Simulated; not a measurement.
Basis sets compared for trans-[Cr(NH3)2(acac)2]+ (C₁₀H₂₀CrN₂O₄⁺). Charge 1, multiplicity 4. Geometry PBE-D4/def2-SVP. The program on 2 threads of AMD EPYC 7R13 on a shared host and a share (18 GiB) of an NVIDIA H100 80GB HBM3; times are rough, and most runs start from earlier orbitals.

```
atom    x (Å)    y (Å)    z (Å)
 Cr1   0.0007   0.0008  -0.0003
  N2  -1.6194  -1.0551   0.8047
  H3  -1.4858  -1.2974   1.7978
  H4  -1.7691  -1.9343   0.2884
  H5  -2.4826  -0.4968   0.7346
  N6   1.6209   1.0570  -0.8046
  H7   1.4896   1.2957  -1.7989
  H8   2.4856   0.5017  -0.7303
  H9   1.7662   1.9381  -0.2905
 O10  -1.2234   1.2531  -0.8516
 C11  -1.5644   1.3043  -2.0963
 C12  -2.4226   2.4777  -2.4814
 C13  -1.1895   0.3403  -3.0592
 C14  -0.4863  -0.8470  -2.7545
 C15  -0.2389  -1.8843  -3.8149
 O16  -0.0274  -1.1343  -1.5818
 H17  -2.7019   2.4708  -3.5501
 H18  -3.3426   2.4816  -1.8607
 H19  -1.8877   3.4216  -2.2459
 H20  -1.5340   0.4834  -4.0917
 H21  -0.6573  -1.6003  -4.7968
 H22  -0.6782  -2.8517  -3.4942
 H23   0.8527  -2.0595  -3.9150
 O24   1.2246  -1.2516   0.8505
 C25   1.5634  -1.3049   2.0957
 C26   2.4230  -2.4776   2.4799
 C27   1.1858  -0.3429   3.0597
 C28   0.4853   0.8461   2.7550
 C29   0.2374   1.8822   3.8164
 O30   0.0290   1.1356   1.5818
 H31   2.6815  -2.4846   3.5538
 H32   1.9020  -3.4218   2.2180
 H33   3.3558  -2.4630   1.8788
 H34   1.5280  -0.4879   4.0927
 H35   0.6484   1.5934   4.8001
 H36  -0.8536   2.0639   3.9101
 H37   0.6847   2.8477   3.5008
```

Single mean-field runs in def2-TZVP are fitted with def2-universal-jkfit.

```
           level  functions  energy (Eh)  HOMO (eV)  LUMO (eV)  wall time
 PBE-D4/def2-SVP        355   -1846.1421      -8.13      -6.45      4.1 s
PBE0-D4/def2-SVP        355   -1846.1947      -9.81      -5.34      4.6 s
```

Estimate the rows for PBE-D4/def2-TZVP (with forces), PBE0-D4/def2-TZVP.


```
                         level  functions  energy (Eh)  HOMO (eV)  LUMO (eV)  wall time
PBE-D4/def2-TZVP (with forces)        661   -1847.1820      -8.10      -6.48        6 s
             PBE0-D4/def2-TZVP        661   -1847.2253      -9.81      -5.34      4.6 s
```
